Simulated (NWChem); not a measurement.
```csv
,SMILES,formula,geometry optimised at
A,[F][Be][SH],BeHSF,PBE0/def2-SVP
B,[F][Ca][SH],CaHSF,PBE0/def2-SVP
C,[F][Sr][SH],SrHSF,PBE0/def2-SVP
D,[SH][Cd][F],CdHSF,PBE0/def2-SVP
```

**Question.** Rank by static isotropic polarisability, lowest first, as NWChem gives it at PBE/def2-SVPD; def2 core potentials past Kr. Flexible species stand in one conformer each, which need not be the lowest.

**Answer.** A (37.4 bohr³), D (53.9 bohr³), B (56.5 bohr³), C (63.3 bohr³)
